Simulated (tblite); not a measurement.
C3H7BO3S.
SMILES with atom numbers: `[O:1]=[S@@:2]1[CH2:3][CH2:4][C@H:5]1[B:6]([OH:7])[OH:8]` (hydrogens: H9, H10 on C3; H11, H12 on C4; H13 on C5; H14 on O7; H15 on O8)

Computed with GFN2-xTB (tblite), gas phase: L-BFGS steps from a force-field or distance-geometry start until the largest atomic force falls under 0.01 eV/Å.

Step 4: E = -726.2428 eV
```
atom  x, y, z in Å  |  force x, y, z in eV/Å
O1     -1.4413    2.1087    1.4473    0.158  -0.446  -0.384
S2     -0.8484    1.5409    0.2325   -0.275   0.398   0.651
C3     -1.8522    0.1609   -0.5451   -0.222   0.367  -0.123
C4     -0.5154   -0.4410   -0.8966   -0.095  -0.298  -0.236
C5      0.0920   -0.0651    0.4680   -0.805   0.037  -0.093
B6      1.6511   -0.1034    0.3893   -0.585   0.017   0.035
O7      2.2881    1.0426    0.1391    0.195   0.868  -0.217
O8      2.2096   -1.3102    0.2554    0.703  -0.714  -0.669
H9     -2.2851   -0.4223    0.2554   -0.528   0.036  -0.004
H10    -2.5715    0.4271   -1.3202    0.167  -0.074   0.066
H11    -0.0545    0.1438   -1.6887    0.146   0.050  -0.140
H12    -0.4992   -1.4891   -1.1950   -0.053  -0.107   0.121
H13    -0.4468   -0.6721    1.1944    0.268   0.094   0.369
H14     2.6854    1.0558   -0.7239    0.775   0.067   0.139
H15     1.5838   -1.9687   -0.0453    0.152  -0.297   0.485
```

Step 5: E = -726.3741 eV
```
atom  x, y, z in Å  |  force x, y, z in eV/Å
O1     -1.4544    2.1045    1.4686    0.166  -0.543  -0.371
S2     -0.8554    1.5444    0.2535   -0.239   0.472   0.360
C3     -1.8639    0.1745   -0.5588   -0.326   0.244  -0.012
C4     -0.5223   -0.4460   -0.8787   -0.356  -0.252  -0.494
C5      0.0980   -0.0586    0.4675   -0.781  -0.106  -0.140
B6      1.6508   -0.1191    0.3534   -0.173   0.263   0.129
O7      2.2611    1.0507    0.1315    0.254   0.658  -0.491
O8      2.2529   -1.3108    0.2032   -0.118  -0.682  -0.624
H9     -2.3339   -0.4002    0.2263   -0.370  -0.026   0.139
H10    -2.6037    0.4231   -1.3348    0.560  -0.005   0.156
H11    -0.0584    0.1086   -1.6785    0.288   0.415  -0.332
H12    -0.4953   -1.4823   -1.2054   -0.176  -0.332   0.322
H13    -0.4134   -0.6480    1.2096   -0.014  -0.163   0.601
H14     2.7386    1.0574   -0.6939    0.730   0.100   0.310
H15     1.5948   -1.9902    0.0031    0.556  -0.043   0.446
```

Step 6: E = -726.4842 eV
```
atom  x, y, z in Å  |  force x, y, z in eV/Å
O1     -1.4654    2.0942    1.4861    0.078  -0.491  -0.157
S2     -0.8630    1.5521    0.2710   -0.155   0.297  -0.058
C3     -1.8778    0.1884   -0.5682   -0.294   0.060   0.094
C4     -0.5353   -0.4520   -0.8713   -0.441  -0.084  -0.562
C5      0.0933   -0.0549    0.4643   -0.480  -0.248  -0.104
B6      1.6510   -0.1276    0.3234    0.141   0.350   0.060
O7      2.2404    1.0643    0.1164    0.214   0.193  -0.620
O8      2.2847   -1.3189    0.1491   -0.639  -0.089  -0.345
H9     -2.3814   -0.3811    0.2028   -0.190  -0.029   0.206
H10    -2.6232    0.4205   -1.3464    0.700   0.112   0.105
H11    -0.0573    0.0851   -1.6749    0.257   0.539  -0.326
H12    -0.4952   -1.4829   -1.2088   -0.295  -0.439   0.428
H13    -0.3858   -0.6308    1.2333   -0.165  -0.249   0.594
H14     2.7960    1.0603   -0.6617    0.645   0.125   0.415
H15     1.6146   -2.0087    0.0515    0.624  -0.047   0.269
```

Problem. Estimate the geometry and energy of step 7. (The exact step hangs on the optimiser's Hessian estimate; all steps are aligned on step 6, rigid shifts and turns removed.)

Solution. E = -726.6081 eV, largest force 1.060 eV/Å
```
atom  x, y, z in Å  |  force x, y, z in eV/Å
O1     -1.4764    2.0750    1.5034   -0.063  -0.338   0.156
S2     -0.8727    1.5633    0.2848   -0.039  -0.097  -0.482
C3     -1.8961    0.2030   -0.5744   -0.111  -0.159   0.187
C4     -0.5565   -0.4584   -0.8748   -0.322   0.102  -0.366
C5      0.0798   -0.0560    0.4589   -0.041  -0.326  -0.021
B6      1.6526   -0.1294    0.2934    0.186   0.380  -0.101
O7      2.2237    1.0806    0.0891    0.180  -0.315  -0.651
O8      2.3059   -1.3256    0.0889   -0.958   0.454  -0.008
H9     -2.4334   -0.3619    0.1828    0.021   0.009   0.214
H10    -2.6301    0.4208   -1.3576    0.598   0.271  -0.076
H11    -0.0517    0.0713   -1.6767    0.062   0.454  -0.165
H12    -0.5014   -1.4925   -1.2038   -0.411  -0.383   0.437
H13    -0.3607   -0.6179    1.2688   -0.200  -0.173   0.303
H14     2.8674    1.0659   -0.6212    0.486   0.130   0.484
H15     1.6453   -2.0303    0.1050    0.613  -0.010   0.088
```

The energy changes by -0.1239 eV. The first-order estimate −F·Δx gives -0.1707 eV and the mean of the old and new forces, exact on a quadratic surface, -0.1231 eV. The step makes an angle of 63° with the force vector and moves no atom by more than 0.082 Å.

What follows is the cost of the whole relaxation. The run took 2.9 s wall on one thread of an Intel Xeon at 2.50 GHz, on a shared host.
